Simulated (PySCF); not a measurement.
Computed at ωB97X-D3(BJ)/ma-def2-TZVP // PBE0-D3(BJ)/ma-def2-SVP with PySCF (density fitting, grid level 2). Zero-point energies come from unscaled GFN2-xTB harmonic frequencies. These were taken at the GFN2-xTB minima.

Q: Rank by ionisation energy (adiabatic, 0 K with zero-point energy, eV), lowest first.
A. `C=CC(C)(C)C=C` (C7H12)
B. 1,4-difluorobenzene, `Fc1ccc(F)cc1` (C6H4F2)
C. `C#C[P@H](C)=[Se]` (C3H5PSe)
D. catechol, `Oc1ccccc1O` (C6H6O2)
E. `CCB(CC)CC` (C6H15B)
F. `CCSCC(C)=O` (C5H10OS)

A: D (7.86), C (8.16), F (8.51), A (8.68), B (8.95), E (9.13).

Others at the same level:
| molecule | ionisation energy (adiabatic, 0 K with zero-point energy, eV) |
| --- | --- |
| `C#CC=C(CC)CC` (C8H12) | 8.23 |
| tropone, `O=c1cccccc1` (C7H6O) | 8.60 |
| 1-methyl-2-pyrrolidinone, `CN1CCCC1=O` (C5H9NO) | 8.72 |
| tetrasilane, `[SiH3][SiH2][SiH2][SiH3]` (H10Si4) | 8.83 |
| 2-heptyne, `CC#CCCCC` (C7H12) | 9.02 |

Cost: 11 timed runs behind this (inputs of 10 to 22 atoms) took 5.8 to 25 min of wall time each (median 18 min), on one thread of various AMD EPYC, Arm Neoverse and Intel Xeon processors. The hosts were shared with other jobs.
